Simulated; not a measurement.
The numbers below are computed, except where a source is named.
Q: All-electron atom: Ds in [Hg] 5f14 6p5.5 6d9 7s1 7d0.5 (fractional occupations, a model configuration). Code: a radial shooting solver on a logarithmic mesh with Libxc functionals. Model: Dirac Kohn-Sham, PBE, spin-unpolarised, spherical densities, finite nucleus; open shells are shared between the two j in proportion to 2j + 1; Fermi nuclear charge, rms radius 6.05 fm (estimated from 0.836 A^(1/3) + 0.57 fm).

Spin-orbit splittings of the eigenvalues, e(l+1/2) - e(l-1/2), with zeta = 2 splitting/(2l+1) and mean radii in bohr:

shell  occ.  splitting (eV)  zeta (eV)  <r> j=l-1/2  <r> j=l+1/2
2p        6            9784       6523      0.03253      0.04556
3p        6            2355       1570       0.1021       0.1253
3d       10               ?          ?       0.1069       0.1133
4p        6           665.7      443.8       0.2324       0.2750
4d       10           109.7      43.86       0.2666       0.2781
4f       14           32.00      9.143       0.2577       0.2630
5p        6           187.3      124.9       0.4791       0.5640
5d       10           26.82      10.73       0.5995       0.6255
5f       14           5.371      1.535       0.7435       0.7620
6p      5.5           36.80      24.53        1.049        1.292
6d        9           2.591      1.036        1.777        1.933
7d      0.5        0.005013   0.002005        15.31        15.48

Estimate the 3d splitting.

A: 411.9 eV (zeta = 164.7 eV).

The run behind this took 0.25 s (wall time) on one thread (processor not recorded).
